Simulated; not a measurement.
C6H20N2O2Si2W⁺, that is W(NH)2(OSiMe3)2 with one electron fewer. The state is a doublet with charge 1. Geometry PBE-D4/def2-SVP; atoms count from 1.

```xyz
33

W     0.771    0.970    0.036
N     2.561    1.143    0.167
H     3.584    1.164    0.246
N     0.328    2.713   -0.048
H     0.001    3.684   -0.097
O     0.052    0.149    1.515
Si   -0.439   -0.192    3.184
C    -0.254   -2.045    3.352
C    -2.210    0.408    3.276
C     0.748    0.796    4.242
H    -0.555   -2.362    4.372
H     0.797   -2.362    3.197
H    -0.897   -2.583    2.627
H    -2.856   -0.130    2.553
H    -2.617    0.226    4.293
H    -2.280    1.496    3.075
H     1.798    0.480    4.077
H     0.670    1.883    4.035
H     0.518    0.643    5.317
O     0.283    0.066   -1.488
Si    0.065   -0.355   -3.196
C    -0.177   -2.209   -3.189
C     1.642    0.209   -4.032
C    -1.451    0.609   -3.723
H    -1.065   -2.499   -2.593
H     0.710   -2.730   -2.777
H    -0.332   -2.573   -4.226
H     2.529   -0.311   -3.618
H     1.598   -0.018   -5.118
H     1.790    1.303   -3.925
H    -2.341    0.318   -3.130
H    -1.294    1.702   -3.615
H    -1.676    0.406   -4.791
```

In the def2 sets W takes a core potential; there is no spin–orbit coupling. Single mean-field runs in def2-TZVP are fitted with def2-universal-jkfit.

**Question.** Estimate the Mulliken populations of the heavy atoms from the PBE0/def2-TZVP orbitals of the program.

**Answer.** 
| atom | charge (e) | spin (α − β) | d electrons |
| --- | --- | --- | --- |
| W1 | 1.43 | -0.33 | 3.47 |
| N2 | -0.45 | 0.69 | – |
| N4 | -0.46 | 0.67 | – |
| O6 | -0.50 | 0.00 | – |
| Si7 | 0.42 | 0.00 | – |
| C8 | -0.46 | 0.00 | – |
| C9 | -0.46 | 0.00 | – |
| C10 | -0.47 | 0.00 | – |
| O20 | -0.50 | 0.00 | – |
| Si21 | 0.42 | 0.00 | – |
| C22 | -0.46 | 0.00 | – |
| C23 | -0.47 | 0.00 | – |
| C24 | -0.46 | 0.00 | – |
Mulliken values depend strongly on the basis.

**Question.** Where does the spin sit?

**Answer.** Summed by element: W -0.33, N 1.36, H -0.04, O 0.01, Si 0.00, C 0.00, of 1 unpaired in all. Largest on single atoms: N2 0.69, N4 0.67, W1 -0.33.

**Question.** And the Mayer bond orders between heavy atoms (over 0.3)?

**Answer.** W1–N2 1.72 (1.80 Å); W1–N4 1.73 (1.80 Å); W1–O6 1.28 (1.84 Å); W1–O20 1.27 (1.84 Å); O6–Si7 0.76 (1.77 Å); Si7–C8 1.06 (1.87 Å); Si7–C9 1.04 (1.87 Å); Si7–C10 1.03 (1.87 Å); O20–Si21 0.76 (1.77 Å); Si21–C22 1.06 (1.87 Å); Si21–C23 1.03 (1.87 Å); Si21–C24 1.04 (1.87 Å).
